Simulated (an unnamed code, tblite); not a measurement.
Removing and adding an electron: Al(PMe2H)Cl3 (C2H7AlCl3P). The state is a singlet with charge 0. Geometry: PBE-D4/def2-SVP. The unnamed code, gas phase; energy differences of separate SCF runs; the oxidised species was run as a doublet alone; the reduced species was run as a doublet alone.

```xyz
14

Al    0.9487   -0.1653    1.9523
P     0.0824    0.5295   -0.2008
C     0.7674   -0.4909   -1.5599
C    -1.7426    0.3756   -0.2582
H     0.3280    1.8726   -0.6211
H     1.8659   -0.3505   -1.5785
H     0.3318   -0.2323   -2.5438
H     0.5598   -1.5508   -1.3130
H    -1.9940   -0.6712    0.0038
H    -2.1690    1.0372    0.5209
H    -2.1581    0.6343   -1.2507
Cl    0.2087   -2.1785    1.7978
Cl   -0.0842    1.1103    3.3140
Cl    3.0553    0.0800    1.7373
```

The xTB rows come from tblite. Correlated methods freeze 27 core orbitals. The rows differ in basis, and correlated rows in double-zeta sets carry the largest basis error. In CCSD on the charge 1 doublet the largest single amplitude is 0.22, so its Hartree–Fock determinant may place the open shell otherwise than the density functionals do. HOMO above LUMO, or a gap near zero within one spin, warns that the state may not be the lowest or that an electron is smeared out.

| level | −HOMO (eV) | vertical IE (eV) | −LUMO (eV) | vertical EA (eV) | HOMO–LUMO gap (eV) | IE − EA (eV) | remarks |
| --- | --- | --- | --- | --- | --- | --- | --- |
| GFN1-xTB | 12.28 | 14.45 | 6.87 | 4.55 | 5.41 | 9.90 | – |
| HF/def2-SVP | – | 10.30 | – | – | – | – | – |
| PBE-D4/def2-TZVPD | 7.10 | – | 1.42 | -0.21 | 5.69 | – | HOMO above zero (-1 doublet) |
| PBE0-D4/def2-TZVPD | 8.34 | – | 0.66 | -0.42 | 7.69 | – | HOMO above zero (-1 doublet) |
| CCSD/def2-SVP | – | 10.35 | – | – | – | – | – |

(1) Estimate the rows for GFN2-xTB, PBE-D4/def2-TZVP, PBE0-D4/def2-TZVP, MP2/def2-SVP, CCSD(T)/def2-SVP.

Results:

(1) 
```tsv
level	−HOMO (eV)	vertical IE (eV)	−LUMO (eV)	vertical EA (eV)	HOMO–LUMO gap (eV)	IE − EA (eV)	remarks
GFN2-xTB	11.14	13.45	5.71	3.31	5.44	10.14	–
PBE-D4/def2-TZVP	7.03	9.49	1.21	–	5.83	–	gap within one spin near zero (+1 doublet)
PBE0-D4/def2-TZVP	8.31	10.00	0.35	–	7.95	–	–
MP2/def2-SVP	–	10.37	–	–	–	–	–
CCSD(T)/def2-SVP	–	10.21	–	–	–	–	–
```

   A HOMO above zero means that the electron is unbound at that level or that self-interaction error raises the level; the energy of removing that electron tells which. Raw xTB energy differences between charge states are shifted by several eV; the methods need an empirical correction for them. A negative affinity means that the extra electron isn't bound; its size then hangs on the basis.

Wall-clock times with 14 atoms in the input: PBE-D4/def2-TZVPD single point in the unnamed code (2 runs), 7 to 16 s each on 4 threads; PBE-D4/def2-TZVP single point in the unnamed code (2 runs), 6 to 26 s each on 4 threads; PBE0-D4/def2-TZVPD single point in the unnamed code (2 runs), 13 to 39 s each on 4 threads; CCSD(T)/def2-SVP single point in the unnamed code (2 runs), 28 to 97 s each on 4 threads; PBE0-D4/def2-TZVP single point in the unnamed code (2 runs), 9.5 s to 2.2 min each on 4 threads. They ran on Intel Xeon at 2.7 GHz. The hosts were shared, and the unnamed code was a development build.
